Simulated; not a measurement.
Reactions of CH₄F₂OSeTi (`C[Se][Ti]([OH])([F])[F]`).

Computed with an electronic-structure code on PBE0-D4/def2-TZVP structures; ΔE is electronic, products minus reactants. CBS: MP2 limit from def2 TZ/QZ plus the TZ coupled-cluster correction, frozen cores. This one scheme is used for every species. Triplets are unrestricted, without spin–orbit coupling. For Ge, Se, Ti outer-core shells are correlated without core-valence functions, which leaves a few kJ/mol of doubt a bond. Scalar relativity is left out up to krypton. Each species was taken in one conformer, which may not be the lowest.

(1) Order these by ΔE at CCSD(T)/CBS, lowest first. (Estimate.)
A. `C[Se][Ti]([OH])([F])[F]` + `FC1=N[SiH]1Cl` → `C[Se][Ti]([OH])([F])[Cl]` + `FC1=N[SiH]1F`
B. `C[Se][Ti]([OH])([F])[F]` + H₂Se → `[OH][Ti]([F])([F])[SeH]` + `C[SeH]`
C. `C[Se][Ti]([OH])([F])[F]` → `[CH2]` (triplet) + `[OH][Ti]([F])([F])[SeH]`
D. `C[Se][Ti]([OH])([F])[F]` + `C[O][Ge]([CH3])([NH2])[Cl]` → `C[O][Ge]([CH3])([Cl])[Se]C` + `[NH2][Ti]([OH])([F])[F]`
E. `C[Se][Ti]([OH])([F])[F]` + `COBF` → `COB(C)F` + `[OH][Ti]([F])([F])[SeH]`
F. `C[Se][Ti]([OH])([F])[F]` + `O[Si](O)(F)F` → `CO[Si](O)(F)F` + `[OH][Ti]([F])([F])[SeH]`
G. `C[Se][Ti]([OH])([F])[F]` + H₂S → `[OH][Ti]([F])([F])[SH]` + `C[SeH]`
H. `C[Se][Ti]([OH])([F])[F]` + `O=C/C=C\O` → `[OH][Ti-]1([F])([F])[O]C=CC=[O+]1` + `C[SeH]`

Largest T1 diagnostic: 0.024, for `[OH][Ti]([F])([F])[SH]`.

Answers

(1) H (-66.2 kJ/mol), E (-49.1 kJ/mol), A (-33.6 kJ/mol), D (-17.0 kJ/mol), B (+3.2 kJ/mol), G (+12.5 kJ/mol), F (+52.4 kJ/mol), C (+432.1 kJ/mol).

Wall-clock times of runs on species here (3 to 16 atoms): PBE0-D4/def2-TZVP relaxation (19 runs), 0.6 to 65 s each on 2 to 4 threads, plus one NVIDIA H100 GPU for 7 of the runs; PBE0-D4/def2-TZVP vibrational analysis (14 runs), 1.9 s to 20 min each on 2 to 4 threads, plus one NVIDIA H100 GPU for 2 of the runs. They ran on various AMD EPYC and Arm Neoverse processors (where recorded). Some hosts and some GPUs were shared, so the times are rough. The program was a development build.
